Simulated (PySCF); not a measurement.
Bonding in RuCp(CO)2(OMe)

RuCp(CO)2(OMe), C₈H₈O₃Ru (singlet state).
Geometry (PBE0-D3(BJ)/def2-SVP, Å), atoms numbered from 1 in this order:
```xyz
20
C8H8O3Ru angstrom
Ru     0.138    0.229   -0.134
C     -0.586    0.551    1.991
C      0.561    1.383    1.733
C      1.666    0.537    1.468
C      1.215   -0.828    1.556
C     -0.164   -0.797    1.886
H     -1.588    0.894    2.241
H      0.582    2.472    1.765
H      2.684    0.862    1.258
H      1.824   -1.719    1.420
H     -0.817   -1.667    1.941
C      1.369    0.076   -1.517
O      2.193    0.024   -2.312
C     -0.737    1.617   -1.004
O     -1.239    2.534   -1.475
O     -1.076   -1.200   -0.844
C     -1.446   -1.220   -2.168
H     -2.007   -0.314   -2.493
H     -2.117   -2.085   -2.339
H     -0.593   -1.335   -2.874
```

Bond orders from the PBE0/pcSseg-1 (def2-TZVP on Ru) density (PySCF). Geometry: PBE0-D3(BJ)/def2-SVP; no solvent, vibrations or thermal averaging. Atoms past krypton carry effective core potentials; spin–orbit coupling is left out.

Task: Give the Mayer order of every bond between heavy atoms, beside its length.

Result: 
```tsv
bond	length (Å)	Mayer order
Ru1–C2	2.268	0.403
Ru1–C3	2.235	0.413
Ru1–C4	2.235	0.412
Ru1–C5	2.265	0.406
Ru1–C6	2.286	0.343
Ru1–C12	1.857	1.175
Ru1–C14	1.857	1.178
Ru1–O16	2.005	0.715
C2–C3	1.440	1.104
C2–C6	1.417	1.212
C3–C4	1.418	1.201
C4–C5	1.440	1.107
C5–C6	1.419	1.207
C12–O13	1.147	2.187
C14–O15	1.147	2.187
O16–C17	1.375	0.996
```

By pair of heavy elements: C–Ru: lowest Ru1–C6 (0.343, 2.286 Å), highest Ru1–C14 and Ru1–C12 (1.178, 1.857 Å). C–C: lowest C2–C3 and C4–C5 (1.104, 1.440 Å), highest C2–C6 (1.212, 1.417 Å). C–O: lowest O16–C17 (0.996, 1.375 Å), highest C12–O13 and C14–O15 (2.187, 1.147 Å). Bonds named together lie within 0.004.

Task: And the bonds to hydrogen?

Result: C–H: 0.94 to 0.98 (8 bonds).

Task: Sum the orders of all bonds at each heavy atom with more than one neighbour.

Result: Ru1 5.045, C2 3.701, C3 3.702, C4 3.704, C5 3.703, C6 3.739, C12 3.362, C14 3.365, O16 1.711, C17 3.843. Orders between atoms that aren't bonded are not in these sums.

The Mayer order sums products of elements of PS (density times overlap matrix) between the two atoms' basis functions, so it depends on the basis set.

Time and hardware: the PBE0/pcSseg-1 Ru:def2-TZVP NMR shielding run behind this (20 atoms in its input) took 3.4 min of wall time on one thread of AMD EPYC, with a peak memory of 1.5 GiB. The host was shared with other jobs, which can slow a run.
